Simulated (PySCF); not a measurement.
## AlAt and its ions

PBE; PySCF, scalar-relativistic core potentials, basis sets Al cc-pV(D+d)Z, At cc-pVDZ-PP with ECP60. Neutral (UKS): singlet (closed shell), Re = 2.671 Å, ωe = 283 cm⁻¹, De = 3.74 eV, HOMO -5.75 eV, LUMO -2.61 eV.

AlAt⁺ (UKS): doublet (σ ↑), Re = 2.531 Å, ωe = 325 cm⁻¹. The energies at the minima are -504.84113 hartree for AlAt and -504.52969 for AlAt⁺.

Task: Work out the adiabatic ionisation energy, without and with harmonic zero-point energies (1 hartree = 27.2114 eV, 1 eV = 8065.5 cm⁻¹), and the change of the bond length.

Result: At PBE: 0.31144 hartree = 8.475 eV between the minima; the zero-point term (325.0 − 283.0)/2 cm⁻¹ = +0.003 eV makes it 8.477 eV. Re changes by -14.0 pm against the neutral. Minus the HOMO energy is 5.75 eV, -2.72 eV from the value between the minima; self-interaction puts the Kohn–Sham level too high, less so with exact exchange. The electron leaves a σ orbital, and the shorter bond of the ion fits an antibonding orbital, or a change in how ionic the bond is.

Spin–orbit coupling is left out, which matters for elements this heavy, above all for dissociation energies. States were picked by a PBE0 search and need not be the measured ground states.
